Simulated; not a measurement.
All-electron atom: the californium ion Cf0.25+ in [Rn] 5f8.25 6d1.5 7s2 (fractional occupations, a model configuration).

Method: scalar-relativistic Kohn-Sham, r2SCAN, spin-unpolarised, spherical densities, finite nucleus; meta-GGA in the generalised Kohn-Sham scheme; Fermi nuclear charge, rms radius 5.84 fm (estimated from 0.836 A^(1/3) + 0.57 fm); computed with a radial shooting solver on a logarithmic mesh with Libxc functionals.

Energy parts (hartree):
| part | energy |
|---|---|
| total | -32916.4006 |
| kinetic | 39793.1337 |
| electron-nucleus | -84285.1282 |
| Hartree | 12105.0035 |
| exchange-correlation | -529.4096 |

Orbitals (lengths in bohr, moments of r in powers of bohr; r(max) is where P^2 peaks; r(90%) holds 90 % of the orbital's charge):
1s: occ. 2; eigenvalue (hartree) -4984.809; r(90%) 0.0231; r(max) 0.007210; <r^2> 0.0002180; <r^4> 1.390e-07
2s: occ. 2; eigenvalue (hartree) -957.1322; r(90%) 0.0815; r(max) 0.04368; <r^2> 0.003226; <r^4> 0.00001841
2p: occ. 6; eigenvalue (hartree) -776.4252; r(90%) 0.0809; r(max) 0.03806; <r^2> 0.002992; <r^4> 0.00001796
3s: occ. 2; eigenvalue (hartree) -247.4050; r(90%) 0.197; r(max) 0.1241; <r^2> 0.02067; <r^4> 0.0006462
3p: occ. 6; eigenvalue (hartree) -197.8246; r(90%) 0.210; r(max) 0.1285; <r^2> 0.02277; <r^4> 0.0008123
3d: occ. 10; eigenvalue (hartree) -158.7775; r(90%) 0.198; r(max) 0.1055; <r^2> 0.01910; <r^4> 0.0006346
4s: occ. 2; eigenvalue (hartree) -65.94059; r(90%) 0.412; r(max) 0.2757; <r^2> 0.09407; <r^4> 0.01262
4p: occ. 6; eigenvalue (hartree) -49.73922; r(90%) 0.452; r(max) 0.2975; <r^2> 0.1116; <r^4> 0.01809
4d: occ. 10; eigenvalue (hartree) -34.79193; r(90%) 0.479; r(max) 0.3001; <r^2> 0.1210; <r^4> 0.02237
4f: occ. 14; eigenvalue (hartree) -19.51002; r(90%) 0.485; r(max) 0.2581; <r^2> 0.1159; <r^4> 0.02340
5s: occ. 2; eigenvalue (hartree) -15.37770; r(90%) 0.832; r(max) 0.5647; <r^2> 0.3900; <r^4> 0.2122
5p: occ. 6; eigenvalue (hartree) -10.23874; r(90%) 0.946; r(max) 0.6297; <r^2> 0.4990; <r^4> 0.3536
5d: occ. 10; eigenvalue (hartree) -5.15161; r(90%) 1.12; r(max) 0.7023; <r^2> 0.6733; <r^4> 0.6804
6s: occ. 2; eigenvalue (hartree) -2.41945; r(90%) 1.83; r(max) 1.181; <r^2> 1.850; <r^4> 4.914
6p: occ. 6; eigenvalue (hartree) -1.17071; r(90%) 2.31; r(max) 1.417; <r^2> 2.887; <r^4> 12.61
5f: occ. 8.25; eigenvalue (hartree) -0.49229; r(90%) 1.76; r(max) 0.8576; <r^2> 1.499; <r^4> 4.736
7s: occ. 2; eigenvalue (hartree) -0.24251; r(90%) 5.18; r(max) 3.063; <r^2> 14.21; <r^4> 307.8
6d: occ. 1.5; eigenvalue (hartree) -0.14779; r(90%) 4.43; r(max) 2.063; <r^2> 9.328; <r^4> 170.1

The highest occupied level is 6d at -4.022 eV. The electron density at the nucleus is 1.149e+07 e/bohr^3 (large components only).

The calculation behind this took 0.2 s of wall time on one thread (processor not recorded).
